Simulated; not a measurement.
The numbers below are computed, except where a source is named.
Problem. These are the eigenvalues of the occupied orbitals of an atom or ion with whole-number occupations (hartree). Code: a radial shooting solver on a logarithmic mesh with Libxc functionals. Model: scalar-relativistic Kohn-Sham, PBEsol, spin-polarised, spherical densities, finite nucleus; Fermi nuclear charge, rms radius of each element as measured or else 0.836 A^(1/3) + 0.57 fm.

1s: -3737.292
2s: -696.4152
2p: -591.4649
3s: -183.1271
3p: -153.5242
3d: -125.5764
4s: -55.45637
4p: -45.72260
4d: -35.16929
4f: -23.71103
5s: -21.99086
5p: -18.79388

Which element is it, and in what charge state? The configuration may be excited. Open shells, if any, are filled with parallel spins first.

Solution. Z = 87, francium, charge +19: Fr19+ in [Xe] 4f14. The list shows which subshells hold electrons but not how many an open one holds; the 1s level, -3737.3 hartree, gives Z - s = 86.5 by -(Z - s)^2/2, which with screening and relativity narrows Z to a few neighbours, and the depths of the outer levels then fix element, charge and occupations together.

Timing: the calculation behind this took 0.28 s (wall time) on one thread (processor not recorded).
